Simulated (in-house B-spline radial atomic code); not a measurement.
Radial electron density of At71+, [Ne] 3s2 3p2. Method: Dirac-Hartree-Fock, average of configuration, Fermi nucleus of rms radius 5.53912 fm. Calculated with a radial B-spline atomic code at the basis-set limit.

Columns: r (bohr), 4πr²n(r) (electrons per bohr), bar.

```
0.000327    2.855 #
0.000386    3.694 #
0.000455    4.753 #
0.000537    6.107 ##
0.000633    7.805 ##
0.000747    9.954 ###
0.000881    12.63 ####
 0.00104    15.98 #####
 0.00122    19.93 ######
 0.00144    24.92 ########
  0.0017    30.96 ##########
 0.00201    38.21 ############
 0.00237    46.55 ###############
 0.00279    55.98 ##################
  0.0033    66.79 #####################
 0.00389    78.19 #########################
 0.00458    89.84 ############################
 0.00541    101.4 ################################
 0.00637    111.4 ###################################
 0.00752    119.3 ######################################
 0.00887    123.8 #######################################
  0.0105    124.3 #######################################
  0.0123    121.1 ######################################
  0.0145    114.9 ####################################
  0.0172    107.8 ##################################
  0.0202    103.4 #################################
  0.0239    104.2 #################################
  0.0281    111.5 ###################################
  0.0332    123.9 #######################################
  0.0391    135.7 ###########################################
  0.0462    139.8 ############################################
  0.0544    130.4 #########################################
  0.0642    107.4 ##################################
  0.0757    78.45 #########################
  0.0893    54.14 #################
   0.105    41.64 #############
   0.124     38.3 ############
   0.146    36.06 ###########
   0.173    28.42 #########
   0.204    17.19 #####
    0.24    7.644 ##
   0.283    2.335 #
   0.334   0.4647 
   0.394  0.05721 
   0.465 0.003982 
   0.548 0.0001487
```

On this grid the curve has 2 maxima, near 0.0105, 0.0462 bohr.

The 3p3/2 radial function P(r) = rR(r), positive near the nucleus, with its small component Q(r) (sign convention: Q ≈ (P' + κP/r)/2c):

| r (bohr) | P | Q |
| --- | --- | --- |
| 0.000537 | 0.003136 | -0.0004989 |
| 0.000747 | 0.005821 | -0.0009271 |
| 0.00104 | 0.01078 | -0.001719 |
| 0.00144 | 0.01968 | -0.003139 |
| 0.00201 | 0.03619 | -0.005783 |
| 0.00279 | 0.06527 | -0.01045 |
| 0.00389 | 0.1171 | -0.0188 |
| 0.00541 | 0.2051 | -0.03309 |
| 0.00752 | 0.3497 | -0.05681 |
| 0.0105 | 0.578 | -0.09499 |
| 0.0145 | 0.8917 | -0.1493 |
| 0.0202 | 1.286 | -0.2227 |
| 0.0281 | 1.642 | -0.3022 |
| 0.0391 | 1.708 | -0.3581 |
| 0.0544 | 1.138 | -0.3427 |
| 0.0757 | -0.2391 | -0.2203 |
| 0.105 | -1.928 | -0.02403 |
| 0.146 | -2.804 | 0.1317 |
| 0.204 | -2.132 | 0.1436 |
| 0.283 | -0.8473 | 0.06515 |
| 0.394 | -0.1451 | 0.01194 |
| 0.548 | -0.008178 | 0.0007004 |

Timing: a run of the calculation behind this took 0.43 s of wall time on one thread (processor not recorded).
